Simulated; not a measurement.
Species: Lv. Configuration: [Rn] 5f14 6d9 7s2 7p5 (a chosen configuration; the ground configuration is not known).

Method: Dirac Kohn-Sham, OLYP, spin-unpolarised, spherical densities, finite nucleus; open shells are shared between the two j in proportion to 2j + 1; Fermi nuclear charge, rms radius 6.12 fm (estimated from 0.836 A^(1/3) + 0.57 fm); computed with a radial shooting solver on a logarithmic mesh with Libxc functionals.

Energy parts (hartree):
| part | energy |
|---|---|
| total | -52252.6482 |
| kinetic | 77921.6785 |
| electron-nucleus | -147743.4541 |
| Hartree | 18340.2594 |
| exchange-correlation | -771.1319 |

Orbitals (lengths in bohr, moments of r in powers of bohr):
orbital,occ.,eigenvalue (hartree),<r>,<r^2>
1s1/2,2,-7752.720,0.009156,0.0001238
2s1/2,2,-1604.648,0.03748,0.001744
2p1/2,2,-1570.538,0.02864,0.001095
2p3/2,4,-1081.275,0.04280,0.002242
3s1/2,2,-434.0784,0.1000,0.01164
3p1/2,2,-415.9810,0.09192,0.01005
3p3/2,4,-296.9020,0.1171,0.01603
3d3/2,4,-267.2062,0.09961,0.01167
3d5/2,6,-247.8397,0.1063,0.01316
4s1/2,2,-126.6238,0.2147,0.05234
4p1/2,2,-117.4283,0.2096,0.05032
4p3/2,4,-83.07211,0.2552,0.07408
4d3/2,4,-68.49913,0.2461,0.06979
4d5/2,6,-63.18105,0.2578,0.07639
4f5/2,6,-44.09800,0.2366,0.06452
4f7/2,8,-42.51325,0.2421,0.06738
5s1/2,2,-34.38057,0.4222,0.1997
5p1/2,2,-30.13692,0.4268,0.2050
5p3/2,4,-20.02168,0.5143,0.2970
5d3/2,4,-13.77248,0.5391,0.3292
5d5/2,6,-12.37879,0.5641,0.3601
5f5/2,6,-4.90960,0.6332,0.4632
5f7/2,8,-4.59432,0.6479,0.4849
6s1/2,2,-7.10530,0.8429,0.7907
6p1/2,2,-5.47856,0.8879,0.8803
6p3/2,4,-3.14849,1.101,1.354
6d3/2,3.6,-1.19811,1.338,2.029
6d5/2,5.4,-0.98364,1.424,2.305
7s1/2,2,-0.84424,1.924,4.140
7p1/2,1.66667,-0.43762,2.247,5.718
7p3/2,3.33333,-0.16593,3.180,11.69

The highest occupied level is 7p3/2 at -4.515 eV. The density falls to 0.001 e/bohr^3 at r = 4.92 bohr. The electron density at the nucleus is 5.055e+07 e/bohr^3.

Timing: the calculation behind this took 0.22 s on one thread (processor not recorded).
